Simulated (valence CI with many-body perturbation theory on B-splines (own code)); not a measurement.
## Forbidden lines of Md⁹⁵⁺

Computed by valence CI with perturbative core correlation (CI+MBPT): four valence electrons over a frozen Dirac-Fock core [He], radial functions for each j: 11 s, 11 p, 10 d, 8 f, 5 g, 2 h, with the one-electron correlation potential Σ1 (screened to all orders), the two-electron term Σ2, the three-electron term Σ3, Breit, model QED; selected single and double excitations, second order for the rest, scaled by the run's own slope (own B-spline code, finite nucleus).

No measured spectrum was set against this ion. As an estimate, large intervals hold to a few tenths of a per cent, small ones and those within an open d or f shell to about a per cent. Among the levels kept, up to 1000 cm⁻¹ of a level comes from second order outside the variational space, and about a tenth of that is noise between levels of different J, which matters for small intervals.

Lines 1 to 50 of 107 in falling wavelength, among levels below 33633 eV, chosen from the decays that carry over 1 % of a level's rate. Wavelengths and rates use the calculated energies. Electric multipoles are in the length gauge with retardation, E1 and E2 with the static RPA response of the core. M1 uses the relativistic operator with retardation. S is in atomic units (e²a₀⁴ for E2 and M2, e²a₀⁶ for E3), for M1 in squared Bohr magnetons. Weak lines are less certain than strong ones. Lines between different terms over intervals too small for the method are left out, as are lines whose strength nearly cancels. The highest levels of a list are the least certain.

Levels are named by their leading jj configuration (3d3/2^4 stands for four electrons in 3d with j = 3/2), which in mixed levels can hold well under half, so a name can repeat and another be missing. Letters in brackets count levels of one name in rising energy.

```csv
λ vac (Å),Upper,Lower,Type,A (s⁻¹),S (a.u.)
1.946,(2s 2p1/2 2p3/2^2) J=2 [a],(2s 2p1/2^2 2p3/2) J=2,M1,1.64e+12,2.25e+00
1.937,(2s^2 2p1/2 2p3/2) J=1,(2s^2 2p1/2^2) J=0,M1,1.44e+12,1.16e+00
1.936,(2s 2p1/2 2p3/2 3d5/2) J=5,(2s 2p1/2^2 3d5/2) J=3,E2,2.99e+10,7.98e-06
1.933,(2s^2 2p1/2 2p3/2) J=2,(2s^2 2p1/2^2) J=0,E2,3.13e+10,3.77e-06
1.917,(2s^2 2p3/2 3p1/2) J=1,(2s^2 2p1/2 3p1/2) J=0,M1,7.40e+11,5.80e-01
1.914,(2s^2 2p3/2^2) J=2,(2s^2 2p1/2 2p3/2) J=2,M1,1.11e+12,1.44e+00
1.914,(2s^2 2p3/2^2) J=2,(2s^2 2p1/2 2p3/2) J=2,E2,5.74e+10,6.58e-06
1.910,(2s^2 2p3/2^2) J=2,(2s^2 2p1/2 2p3/2) J=1,M1,1.10e+12,1.42e+00
1.907,(2s^2 2p3/2 3p3/2) J=3,(2s^2 2p1/2 3p3/2) J=2,M1,1.12e+12,2.02e+00
1.907,(2s^2 2p3/2 3p3/2) J=1,(2s^2 2p1/2 3p3/2) J=1,M1,9.09e+11,7.01e-01
1.906,(2s^2 2p3/2 3d5/2) J=4,(2s^2 2p1/2 3d5/2) J=3,M1,1.11e+12,2.57e+00
1.891,(2s^2 2p3/2 3p1/2) J=2,(2s^2 2p1/2 3p1/2) J=1,M1,1.12e+12,1.40e+00
1.885,(2s^2 2p3/2^2) J=0,(2s^2 2p1/2 2p3/2) J=2,E2,8.78e+10,1.87e-06
1.881,(2s^2 2p3/2^2) J=0,(2s^2 2p1/2 2p3/2) J=1,M1,2.28e+12,5.63e-01
1.881,(2s^2 2p3/2 3p3/2) J=0,(2s^2 2p1/2 3p3/2) J=1,M1,1.14e+12,2.82e-01
1.792,(2s 2p1/2^2 2p3/2) J=2,(2s^2 2p1/2^2) J=0,M2,6.90e+09,5.70e-07
0.7623,(2s 2p1/2^2 3p1/2) J=0,(2s 2p1/2^2 2p3/2) J=1,M1,1.67e+12,2.75e-02
0.7571,(2s^2 2p3/2 3p1/2) J=2,(2s^2 2p3/2^2) J=0,E2,3.43e+12,3.81e-06
0.7570,(2s^2 2p3/2 3p1/2) J=1,(2s^2 2p3/2^2) J=0,M1,5.53e+11,2.67e-02
0.7561,(2s^2 2p1/2 3p1/2) J=1,(2s^2 2p1/2 2p3/2) J=2,E2,8.84e+12,5.85e-06
0.7561,(2s^2 2p1/2 3p1/2) J=1,(2s^2 2p1/2 2p3/2) J=2,M1,1.42e+12,6.84e-02
0.7559,(2s 2p1/2^2 3p1/2) J=0,(2s 2p1/2^2 2p3/2) J=2,E2,1.77e+13,3.89e-06
0.7555,(2s^2 2p1/2 3p1/2) J=1,(2s^2 2p1/2 2p3/2) J=1,E2,8.85e+12,5.84e-06
0.7555,(2s^2 2p1/2 3p1/2) J=1,(2s^2 2p1/2 2p3/2) J=1,M1,2.86e+11,1.37e-02
0.7524,(2s^2 2p3/2 3p1/2) J=2,(2s^2 2p3/2^2) J=2,E2,1.24e+13,1.33e-05
0.7524,(2s^2 2p3/2 3p1/2) J=2,(2s^2 2p3/2^2) J=2,M1,8.50e+11,6.71e-02
0.7524,(2s^2 2p3/2 3p1/2) J=1,(2s^2 2p3/2^2) J=2,E2,8.89e+12,5.74e-06
0.7524,(2s^2 2p3/2 3p1/2) J=1,(2s^2 2p3/2^2) J=2,M1,1.41e+12,6.69e-02
0.7519,(2s^2 2p1/2 3p1/2) J=0,(2s^2 2p1/2 2p3/2) J=2,E2,1.77e+13,3.79e-06
0.7513,(2s^2 2p1/2 3p1/2) J=0,(2s^2 2p1/2 2p3/2) J=1,M1,1.65e+12,2.60e-02
0.6835,(2s 2p1/2 2p3/2 3p3/2) J=4,(2s 2p1/2 2p3/2^2) J=2 [b],E2,8.34e+11,1.00e-06
0.6777,(2s 2p1/2 2p3/2 3p3/2) J=4,(2s 2p1/2 2p3/2^2) J=3,E2,6.43e+12,7.38e-06
0.6775,(2s^2 2p3/2 3p3/2) J=2,(2s^2 2p3/2^2) J=0,E2,3.95e+12,2.52e-06
0.6774,(2s 2p1/2 2p3/2 3p3/2) J=3 [a],(2s 2p1/2 2p3/2^2) J=2 [a],E2,6.39e+12,5.70e-06
0.6773,(2s 2p1/2 2p3/2 3p3/2) J=0 [b],(2s 2p1/2 2p3/2^2) J=2 [b],E2,1.14e+13,1.45e-06
0.6771,(2s 2p1/2^2 3p3/2) J=2,(2s 2p1/2^2 2p3/2) J=2,E2,6.36e+12,4.04e-06
0.6769,(2p1/2^2 2p3/2 3p3/2) J=0,(2p1/2^2 2p3/2^2) J=2,E2,1.88e+13,2.38e-06
0.6765,(2s^2 2p1/2 3p3/2) J=2,(2s^2 2p1/2 2p3/2) J=2,E2,6.86e+12,4.34e-06
0.6764,(2s^2 2p1/2 3p3/2) J=1,(2s^2 2p1/2 2p3/2) J=2,E2,4.92e+12,1.87e-06
0.6760,(2s^2 2p1/2 3p3/2) J=2,(2s^2 2p1/2 2p3/2) J=1,E2,2.97e+12,1.87e-06
0.6759,(2s^2 2p1/2 3p3/2) J=1,(2s^2 2p1/2 2p3/2) J=1,E2,4.96e+12,1.87e-06
0.6755,(2s^2 2p3/2 3p3/2) J=3,(2s^2 2p3/2^2) J=2,E2,7.88e+12,6.93e-06
0.6755,(2s^2 2p3/2 3p3/2) J=1,(2s^2 2p3/2^2) J=2,E2,7.79e+12,2.93e-06
0.6722,(2s^2 2p3/2 3p3/2) J=0,(2s^2 2p3/2^2) J=2,E2,2.00e+13,2.44e-06
0.6584,(2s 2p1/2 2p3/2 3d5/2) J=5,(2s 2p1/2 2p3/2^2) J=3,M2,1.04e+12,1.26e-06
0.6584,(2s 2p1/2 2p3/2 3d5/2) J=5,(2s 2p1/2 2p3/2^2) J=3,E3,6.19e+10,1.16e-07
0.6561,(2s^2 2p3/2 3d5/2) J=4,(2s^2 2p3/2^2) J=2,M2,1.03e+12,1.01e-06
0.6561,(2s^2 2p3/2 3d5/2) J=4,(2s^2 2p3/2^2) J=2,E3,7.86e+10,1.18e-07
0.5025,(2s 2p1/2 2p3/2 3p3/2) J=3 [a],(2s 2p1/2^2 2p3/2) J=2,E2,2.77e+12,5.55e-07
0.5017,(2s 2p1/2 2p3/2 3p3/2) J=4,(2s 2p1/2^2 2p3/2) J=2,E2,1.00e+13,2.56e-06
```

The run behind this took 76 s of wall time on one thread of AMD EPYC 7R43 (Zen 3). The host was shared with other jobs, which can slow a run.
